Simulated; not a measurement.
Ideal-gas functions of `[SiH3]OB(S)Cl` at 600 K and 1 bar, from a frequency run at PBE0-D4/def2-TZVP.

Molar mass 126.45 g/mol, point group C1 (symmetry number 1), electronic degeneracy 1, moments of inertia 156.059, 335.733, 485.818 u Å². Harmonic wavenumbers (cm⁻¹, unscaled): 20, 79, 99, 238, 318, 353, 476, 517, 724, 727, 770, 881, 949, 954, 965, 996, 1392, 2238, 2256, 2262, 2735.

Use S(trans) = R[1.5 ln M + 2.5 ln T − 1.1517]; rotational temperatures θ = 24.2544 K / I; S(rot) = R[ln(√π/σ · √(T³/θAθBθC)) + 1.5]; for each mode x = 1.438777 ν̃/T, S = R[x/(eˣ − 1) − ln(1 − e⁻ˣ)] and H = RT x/(eˣ − 1); 1 cm⁻¹ = 0.0119627 kJ/mol; R = 8.31446 J/(mol·K).

Task: By hand: the entropy, in J/(mol·K).

Result: Translation 183.8. Rotation: θ = 0.1554, 0.0722, 0.0499 K, giving 128.1. Vibration, mode by mode: 33.57, 22.16, 20.29, 13.09, 10.77, 9.94, 7.65, 7.04, 4.70, 4.67, 4.30, 3.49, 3.07, 3.04, 2.98, 2.81, 1.32, 0.25, 0.24, 0.24, 0.09, in all 155.7. Electronic 0.0. Sum 467.6 J/(mol·K).

Task: By hand: H − E and G − E in kJ/mol, counted from the electronic energy.

Result: Zero-point energy ½ × 19949 × 0.0119627 = 119.3; thermal vibration 42.2; translation, rotation and pV give 4 RT = 20.0. H − E = 181.5 kJ/mol, and G − E = 181.5 − 600 × 467.6/1000 = -99.1 kJ/mol.

Vibration gives 33 % of the entropy, 76.0 J/(mol·K) of it from the modes under 150 cm⁻¹: soft modes count most, and the harmonic formula is weakest for them. The sum counts one conformer and one mirror image; others add a mixing term.

Wall-clock times of runs on this molecule (9 atoms): PBE0-D4/def2-TZVP relaxation, 34 s; PBE0-D4/def2-TZVP vibrational analysis, 2.2 min. They ran on 4 threads of Arm Neoverse V1. The hosts were shared, so the times are rough. The program was a development build.
